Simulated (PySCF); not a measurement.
FRb, triplet, at the geometry of the source list (a higher spin typed on purpose: for a closed-shell molecule this is an excited state) (core potentials on Rb).

Here is a job for PySCF.
```python
from pyscf import gto, scf, dft

mol = gto.Mole()
mol.atom = '''
    Rb   -0.587300   -0.484300   -0.793300
    F     0.587300    0.484300    0.793300
'''
mol.basis = 'def2-tzvpp'
mol.ecp = {'Rb': 'def2-tzvpp'}
mol.charge = 0
mol.spin = 2
mol.verbose = 4
mol.build()

mf = dft.UKS(mol)
mf.xc = 'lda,vwn'
mf = mf.density_fit(auxbasis='def2-universal-jkfit')
mf.kernel()
mf.analyze()
```

Question: What does this run give for the nuclear repulsion energy, <S^2>, HOMO energy, number of basis functions, dipole moment, total energy?

Answer: 
| Item | Value |
|---|---|
| nuclear repulsion energy | 19.4931 Eh |
| <S^2> | 2.001 |
| HOMO energy | -2.52 eV |
| number of basis functions | 71 |
| dipole moment | 0.86 D |
| total energy | -123.0875 Eh |

These values belong to the state on which the SCF converged, which isn't shown to be the lowest.
